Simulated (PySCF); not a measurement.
**Computed properties of C₂H₉FOSi₂, SMILES C(O)C[SiH2][SiH2]F**

C2H9FOSi2, SMILES OCC[SiH2][SiH2]F. Geometry: B3LYP-D3(BJ)/def2-SVP. This is a generated structure with no PubChem entry under its InChIKey; it may be hypothetical. Other conformers were not sampled. All values are computed for the isolated molecule unless a solvent is named; none is compared with measurement here.

**Structure.** All 39 harmonic modes at B3LYP-D3(BJ)/def2-SVP (PySCF) are real, so it is a minimum. With heavy atoms numbered as in [OH:1][CH2:2][CH2:3][SiH2:4][SiH2:5][F:6], the shortest bond between them is O1–C2 at 1.424 Å and the longest Si4–Si5 at 2.347 Å.

**Vibrations.** The strongest infrared lines (harmonic, unscaled, degenerate partners summed) lie at 827 cm⁻¹ (203 km/mol, H 56 %, C 20 %, Si 11 %), 910 cm⁻¹ (180 km/mol, H 79 %, Si 12 %), 2240 cm⁻¹ (144 km/mol, H 96 %). The softest mode is at 37 cm⁻¹ and the zero-point energy is 67.9 kcal/mol.

**Electronic structure.** ωB97X/def2-TZVP (PySCF) places the frontier levels at -10.06 and 2.03 eV, a gap of 12.09 eV, and gives a dipole moment of 4.23 D and a mean polarisability of 81.7 bohr³. PBE/def2-TZVP (PySCF) at the same geometry gives -6.51 and -0.88 eV, so its gap is 6.46 eV narrower. An orbital gap is neither the optical nor the fundamental gap.

**Excitations.** TDA-PBE0/def2-SVPD (PySCF) has S1 at 6.55 eV (189 nm, f = 0.028, weak); the most intense of the 6 singlets computed lies at 7.26 eV (f = 0.05). T1 (TDA) is at 5.84 eV, 0.71 eV under S1. TDA-PBE/def2-SVPD (PySCF) puts S1 at 5.80 eV. No vertical singlet excitation falls in the visible range (under 3.1 eV).

**NMR.** GIAO shifts at KT2/pcSseg-1 (PySCF) (non-relativistic, atoms alike by connectivity averaged): ¹³C from 16.4 to 67.0 ppm against TMS; ¹H from 0.8 to 5.6 ppm against TMS; ²⁹Si from -74.1 to -8.3 ppm against TMS; ¹⁹F at -255.1 ppm against CFCl3.

**Solvation.** SMD-ωB97X/def2-SVP (PySCF) gives -2.7 kcal/mol in water, -3.8 kcal/mol in benzene, -5.0 kcal/mol in N,N-dimethylformamide (1 M in both phases, gas-phase geometry); of these solvents N,N-dimethylformamide holds the molecule best.
